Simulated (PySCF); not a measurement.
Simulated P 2p region for `CC(C)(C)BP`, binding energy against the vacuum level.

Every computed line was given a Gaussian of 0.4 eV full width at half maximum and an area set by the number of equivalent atoms (split 2:1 within a doublet); the highest printed point is 100. Method used: delta-SCF UKS SCAN, pcX-2 on the ionised atom, pcseg-1 elsewhere, spin-free X2C in PySCF 2.14.0.

binding energy (eV), intensity and a bar:
```
    135.6          1 
    135.7          3 #
    135.8         13 ####
    135.9         36 ###########
    136.0         71 #####################
    136.1        100 ##############################
    136.2        100 ##############################
    136.3         70 #####################
    136.4         35 ##########
    136.5         13 ####
    136.6          5 #
    136.7          8 ##
    136.8         19 ######
    136.9         37 ###########
    137.0         51 ###############
    137.1         49 ###############
    137.2         34 ##########
    137.3         16 #####
    137.4          6 ##
    137.5          1 
    137.6          0
```

Problem. How many maxima does the curve show, and how many computed lines lie under it?

Solution. The curve has 2 maxima (at 136.1 and 137.0 eV). Under it lie 2 lines from 1 inequivalent phosphorus site, drawn as a 2p3/2, 2p1/2 pair.

Problem. Decompose the envelope and assign each component. Numbering: `[CH3:1][C:2]([CH3:3])([CH3:4])[BH:5][PH2:6]`.

Solution. 
| position (eV) | relative area | line | atoms | environment |
| --- | --- | --- | --- | --- |
| 136.15 | 0.67 | P 2p3/2 | P6 | three-coordinate phosphorus |
| 137.04 | 0.33 | P 2p1/2 | P6 | three-coordinate phosphorus |

Problem. What are the centre and the root-mean-square width of the whole band?

Solution. The area-weighted mean of the lines is 136.45 eV. Their own spread about it is 0.42 eV (rms) and each Gaussian has σ = 0.4/2.355 = 0.17 eV; the variances add, which gives 0.45 eV.

Shake-up satellites, vibrational structure and lifetime widths aren't simulated. The 2p values add to the ΔSCF energy of one spin-free hole a correction within the shell (spin–orbit coupling, ligand field). 2p1/2 minus 2p3/2 (ligand field included): P 0.89 eV. Isolated species at its PBE0-D3(BJ)/def2-SVP geometry (one conformer only).

The values belong to the conformer `[CH3:1][C:2]([CH3:3])([CH3:4])[BH:5][PH2:6]`: C1–C2–B5–P6 18°, H–P6–B5–C2 -48°, H–P6–B5–C2 -151°.

Cost: the PySCF run behind this (18 atoms in its input) took 1.9 min on one thread of Arm Neoverse N1, with a peak memory of 0.59 GiB. The host was shared with other jobs.
